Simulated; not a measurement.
**CFSiSn−: where a starting geometry ends**

The starting geometry of this gas-phase singlet was optimised with GFN2-xTB.

```xyz
4

C    -1.5099   -0.8244   -0.4074
F     2.1989   -0.0575   -0.0343
Si   -1.4025    0.8745   -0.0018
Sn    0.4031   -1.6248   -0.5022
```

Where would you expect an optimisation with r2SCAN-D4/def2-SVPD to take it?

A new bond forms, giving a structure given below by its coordinates. Contacts that close: F2–Sn4 (2.43 → 2.06 Å).

The energy falls by 0.73 eV over 16 steps:

```tsv
step	E − E(last) (eV)
1	0.733
3	0.282
4	0.249
6	0.127
8	0.072
9	0.031
11	0.002
13	0.000
14	0.000
16	0.000
```

Final geometry (Å):

```xyz
4

C    -0.8246   -0.0603   -0.1896
F     2.3291   -0.6619   -0.1160
Si   -2.3468    0.6551   -0.1005
Sn    0.5319   -1.5651   -0.5397
```

Frequencies at the end are all real (lowest 40 cm⁻¹). Atoms past krypton carry core potentials, without spin–orbit terms. Run with an electronic-structure code, 2.6 min on 1 thread of AMD EPYC (Zen 3), on a shared host.
